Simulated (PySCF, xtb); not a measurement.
Se(SH)(SMe) (CH₄S₂Se), SMILES S([Se]S)C. Other conformers were not sampled.

Harmonic wavenumbers (cm⁻¹) from GFN2-xTB in xtb at its own minimum, in rising order: 63, 110, 156, 186, 253, 340, 392, 702, 731, 936, 942, 1312, 1439, 1443, 2378, 3034, 3043, 3065.

**Question.** What does PBE0-D3(BJ)/def2-SVP (PySCF) give at its own minimum? (An estimate is asked for; the answer gives what the named calculation found.)

**Answer.** 70, 148, 183, 219, 322, 373, 407, 723, 810, 962, 964, 1321, 1431, 1449, 2686, 3060, 3176, 3191. Paired by order, the mean absolute difference is 55 cm⁻¹ and the zero-point energies are 29.3 and 30.7 kcal/mol.
